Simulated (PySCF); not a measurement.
Several species in one continuum solvent.

Level: PBE0/pcSseg-1 in PySCF, non-relativistic, each on one gas-phase PBE0-D3(BJ)/def2-SVP geometry that isn't relaxed in the solvent. The solvent is an IEF-PCM continuum (van der Waals radii × 1.2). The model holds no explicit solvent molecules, cavitation or dispersion.

Question: Order them by E(solvent) − E(gas) in cyclohexane (ε = 2.017), most negative first (kcal/mol).
A. `[CH3:1][CH:2]([CH3:3])[BH2-:4][N+:5]([CH3:6])([CH3:7])[CH3:8]` with C1–C2–B4–N5 95°
B. `[BH3-:1][N+:2]([CH3:3])([CH3:4])[CH2:5][CH:6]([CH3:7])[CH3:8]` with B1–N2–C5–C6 -65°, N2–C5–C6–C7 136°
C. `[CH3:1][CH2:2][CH2:3][B@H-:4]([NH3+:5])[CH:6]([CH3:7])[CH3:8]` with C1–C2–C3–B4 -178°, C2–C3–B4–N5 -65°, C3–B4–C6–C7 54°
D. `c1oc(N(C)C)pc1[SiH3]`

Answer: C (-3.7), B (-3.1), A (-2.7), D (-1.8).

```tsv
SMILES	charge	ΔE (kcal/mol)	polarisation term (kcal/mol)	HOMO shift (eV)	dipole gas (D)	dipole solvent (D)	atoms
CCC[B@H-]([NH3+])C(C)C	0	-3.7	-3.9	+0.03	4.28	4.85	26
[BH3-][N+](C)(C)CC(C)C	0	-3.1	-3.4	-0.17	4.85	5.40	26
CC(C)[BH2-][N+](C)(C)C	0	-2.7	-2.9	-0.08	5.20	5.75	26
CN(C)c1occ([SiH3])p1	0	-1.8	-2.0	-0.01	3.58	4.07	19
```

The polarisation term is half the interaction of the solute with the induced surface charges.

Timing: 8 timed runs behind this (PBE0/pcSseg-1 NMR shielding; inputs of 19 to 26 atoms) took 40 to 49 s of wall time each (median 44 s), on one thread of various Arm Neoverse and Intel Xeon processors. The hosts were shared with other jobs, which can slow a run.
